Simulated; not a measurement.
Reactions of C3H4SSe (`CSC#C[SeH]`).

Calculated with an electronic-structure code (gas phase, PBE0-D4/def2-TZVP geometries, no zero-point term in ΔE). CBS: MP2 limit from def2 TZ/QZ plus the TZ coupled-cluster correction, frozen cores. This one scheme is used for every species, atoms too. DFT in def2-TZVPP. B3LYP here is the variant with VWN-RPA as its local correlation; programs differ in this. No spin–orbit coupling; open shells (•) take unrestricted orbitals. Spin–orbit coupling would lower the free atoms: a little for C, S; clearly for Se. Bonds to Se are less sure, by a few kJ/mol each and by 10 to 20 or more in all where they break to atoms, as the def2 sets lack core-valence functions. Scalar relativity is left out up to krypton. One conformer a species, not always the lowest.

| reaction | ωB97M-V (eV) | HF/CBS(def2) (eV) | B3LYP-D4 (eV) |
| --- | --- | --- | --- |
| `CSC#C[SeH]` → 3 C• + 4 H• + S• + Se• | 34.79 | 23.97 | 34.75 |
| `CSC#C[SeH]` + H₂ → `C#CSC` + H₂Se | -0.57 | -0.81 | -0.49 |
| `CSC#C[SeH]` + H–F → `FC#C[SeH]` + CH₃SH | 1.20 | 1.05 | 1.28 |
| `CSC#C[SeH]` + H₂O → `OC#C[SeH]` + CH₃SH | 0.73 | 0.59 | 0.79 |
| `CSC#C[SeH]` + `C=CF` → `C=C(F)[SeH]` + `C#CSC` | 0.11 | 0.19 | 0.17 |
| `CSC#C[SeH]` + `C=CCl` → `C=C(Cl)[SeH]` + `C#CSC` | 0.14 | 0.23 | 0.19 |
| `CSC#C[SeH]` + `[AlH3]` → `[AlH2][SeH]` + `C#CSC` | -1.70 | -1.77 | -1.61 |
| `CSC#C[SeH]` + `[AlH3]` → `CSC#[C][AlH2]` + H₂Se | -1.16 | -1.23 | -1.12 |
| `CSC#C[SeH]` + `COC` → `COC[SeH]` + `C#CSC` | 0.01 | 0.09 | 0.07 |
| `CSC#C[SeH]` + `[NH]1[AlH][SiH2]1` → `[SeH][SiH]1[NH][AlH]1` + `C#CSC` | -1.14 | -1.13 | -1.08 |

Question: Give the CCSD(T)/CBS values in the same order. (Estimate.)

Answer: The calculation gave: 34.71, -0.56, 1.37, 0.88, 0.11, 0.11, -1.75, -1.18, -0.01, -1.19 eV.

Largest T1 diagnostic: 0.015, for `[NH]1[AlH][SiH2]1`.

Wall-clock times of runs on species here (2 to 10 atoms): PBE0-D4/def2-TZVPP single point (20 runs), 0.05 to 4.2 s each; B97M-V/def2-TZVPP single point (18 runs), 0.15 to 13 s each; PBE0-D4/def2-TZVP relaxation (20 runs), 0.15 to 38 s each; PBE0-D4/def2-TZVP vibrational analysis (18 runs), 0.15 s to 2.5 min each. They ran on 2 to 4 threads of various AMD EPYC, Arm Neoverse and Intel Xeon processors (where recorded). Some hosts were shared, so the times are rough. The program was a development build.
